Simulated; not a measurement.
Values are calculated unless marked as measured or tabulated.
Lr2+, 101 electrons, occupied as [Rn] 5f14 7s1.

Code: a radial shooting solver on a logarithmic mesh with Libxc functionals. Model: scalar-relativistic Kohn-Sham, LDA (Slater exchange, Perdew-Wang correlation), spin-polarised, spherical densities, finite nucleus; open shells are filled with parallel spins first (spin-orbit coupling, left out, can overturn this in heavy ions); Fermi nuclear charge, rms radius 5.95 fm (estimated from 0.836 A^(1/3) + 0.57 fm).

Energy parts (eV):
part                       energy
total                 -1019705.37
kinetic                1267044.19
electron-nucleus      -2642974.46
Hartree                 371571.43
exchange-correlation    -15346.54

Orbitals (lengths in bohr, moments of r in powers of bohr):
orbital,occ.,eigenvalue (eV),<1/r>
1s up,1,-153654.4,152.9
1s down,1,-153654.4,152.9
2s up,1,-30079.83,36.12
2s down,1,-30079.82,36.12
2p up,3,-23841.84,27.98
2p down,3,-23841.84,27.98
3s up,1,-7870.083,13.13
3s down,1,-7870.079,13.13
3p up,3,-6181.238,10.89
3p down,3,-6181.234,10.89
3d up,5,-4964.330,9.951
3d down,5,-4964.326,9.951
4s up,1,-2142.235,5.760
4s down,1,-2142.228,5.760
4p up,3,-1593.286,4.886
4p down,3,-1593.277,4.886
4d up,5,-1129.811,4.400
4d down,5,-1129.802,4.400
4f up,7,-669.8806,4.059
4f down,7,-669.8728,4.059
5s up,1,-514.3375,2.691
5s down,1,-514.3283,2.691
5p up,3,-335.9292,2.263
5p down,3,-335.9180,2.263
5d up,5,-174.6648,1.905
5d down,5,-174.6472,1.905
6s up,1,-87.6034,1.138
6s down,1,-87.5428,1.139
6p up,3,-46.6379,0.8632
6p down,3,-46.4597,0.8665
5f up,7,-28.5284,1.348
5f down,7,-28.4694,1.350
7s up,1,-18.9628,0.4230
7s down,0,-18.0793,0.4236
6d up,0,-16.1608,0.5209
6d down,0,-15.5192,0.5289
7p up,0,-12.0263,0.3215
7p down,0,-11.2808,0.3127
6f up,0,-4.6369,0.1985
6f down,0,-4.3227,0.1814

The highest occupied level is 7s up at -18.963 eV. The density falls to 0.001 e/bohr^3 at r = 4.00 bohr. The spin density at the nucleus is 600.2 e/bohr^3 (1s 1.8, 2s 0.4, 3s 0.2, 4s -0.2, 5s 0.2, 6s -5.4, 7s 603.0). Spin moment in Bohr magnetons: 1.

The calculation behind this needed 21 s of wall time on one thread (processor not recorded).
